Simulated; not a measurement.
Species: Ti. Configuration: [Ar] 3d2 4s2 (the NIST ground configuration).

Calculated with a radial shooting solver on a logarithmic mesh with Libxc functionals: non-relativistic Kohn-Sham, TPSS, spin-polarised, spherical densities, point nucleus; open shells are filled with parallel spins first; meta-GGA in the generalised Kohn-Sham scheme.

Energy parts (hartree):
| part | energy |
|---|---|
| total | -849.35430 |
| kinetic | 848.58040 |
| electron-nucleus | -2011.44135 |
| Hartree | 355.46014 |
| exchange-correlation | -41.95349 |

Orbitals (lengths in bohr, moments of r in powers of bohr):
orbital  occ.  eigenvalue (hartree)      <r>
1s up       1             -178.1745  0.07012
1s down     1             -178.1748  0.07012
2s up       1             -19.60582   0.3272
2s down     1             -19.58582   0.3269
2p up       3             -16.33279   0.2910
2p down     3             -16.31688   0.2907
3s up       1              -2.32782    1.014
3s down     1              -2.26204    1.014
3p up       3              -1.46532    1.088
3p down     3              -1.39769    1.089
3d up       2              -0.18151    1.572
3d down     0              -0.12003    1.695
4s up       1              -0.17144    3.489
4s down     1              -0.15176    3.651

The highest occupied level is 4s down at -4.130 eV. Summed over all electrons, <r^2> = 47.67 bohr^2, which gives a Langevin (diamagnetic) susceptibility term of -37.8 x 10^-6 cm^3/mol. For comparison, the ionisation energy in NIST's Atomic Spectra Database is 6.828 eV (measured). In exact Kohn-Sham theory the highest level is minus the ionisation energy, but local and semilocal functionals leave it too shallow, through self-interaction and a potential that decays too fast; potentials with the right tail come closer. The electron density at the nucleus is 7141 e/bohr^3. Spin moment in Bohr magnetons: 2.

The run behind this took 0.11 s on one thread (processor not recorded).
